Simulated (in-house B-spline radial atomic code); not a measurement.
## Functionals against NIST's ionisation energies along a row: Au⁺ to At⁺

Ionisation energies as differences of self-consistent total energies from an all-electron radial atomic-structure program (B-spline basis): all electrons, radial basis limit, scalar-relativistic (one-electron X2C), spin-polarised at highest spin, spherical densities; exact exchange is averaged over the determinants of each configuration. No spin-orbit coupling, Breit or QED terms. NIST's values run from ground level to ground level, so in open shells the differences also hold multiplet and fine-structure energies that spherical high-spin averages miss. For p electrons of heavy elements the spin-orbit part alone reaches an electronvolt or more. Columns give computed minus NIST, in eV; a star marks a semi-empirical value. Species are left out where the tabulated value is theory, is uncertain by more than 0.12 eV, or (13 ions, such as In⁴⁺, Te⁴⁺ and Bi⁴⁺) lies off its series for all methods alike, which flatters the means a little.

```json
{"species": "Au⁺", "shell": "5d", "NIST (eV)": "20.20 ± 0.03", "LDA exchange-only": "-0.36", "RPBE": "+0.72", "BP86": "+0.94", "B3LYP": "+0.73", "revTPSS": "+0.71", "AM05": "+0.84"}
{"species": "Hg⁺", "shell": "6s", "NIST (eV)": "18.76", "LDA exchange-only": "-0.33", "RPBE": "+0.25", "BP86": "+0.55", "B3LYP": "+0.33", "revTPSS": "+0.11", "AM05": "+0.40"}
{"species": "Tl⁺", "shell": "6s", "NIST (eV)": "20.43", "LDA exchange-only": "-0.84", "RPBE": "-0.07", "BP86": "+0.25", "B3LYP": "+0.07", "revTPSS": "-0.17", "AM05": "+0.09"}
{"species": "Pb⁺", "shell": "6p", "NIST (eV)": "15.03", "LDA exchange-only": "-2.05", "RPBE": "-1.45", "BP86": "-1.19", "B3LYP": "-1.18", "revTPSS": "-1.54", "AM05": "-1.37"}
{"species": "Bi⁺", "shell": "6p", "NIST (eV)": "16.70", "LDA exchange-only": "-1.61", "RPBE": "-0.96", "BP86": "-0.74", "B3LYP": "-0.84", "revTPSS": "-0.91", "AM05": "-0.87"}
{"species": "At⁺", "shell": "6p", "NIST (eV)": "17.88 ± 0.02*", "LDA exchange-only": "-1.44", "RPBE": "-0.36", "BP86": "-0.01", "B3LYP": "+0.06", "revTPSS": "-0.34", "AM05": "-0.24"}
```

(1) How do the methods rank, and which species is hardest?

## Answers

(1) Mean absolute (signed) differences: B3LYP 0.53 (-0.14) eV; BP86 0.61 (-0.03) eV; revTPSS 0.63 (-0.36) eV; AM05 0.63 (-0.19) eV; RPBE 0.63 (-0.31) eV; LDA exchange-only 1.11 (-1.11) eV. For Pb⁺, which loses a 6p electron, the nearest method is off by -1.18 eV, the largest such miss.

Timing: 36 timed runs behind this took 0.32 to 1.4 s of wall time each (median 0.52 s), on one thread (processor not recorded).
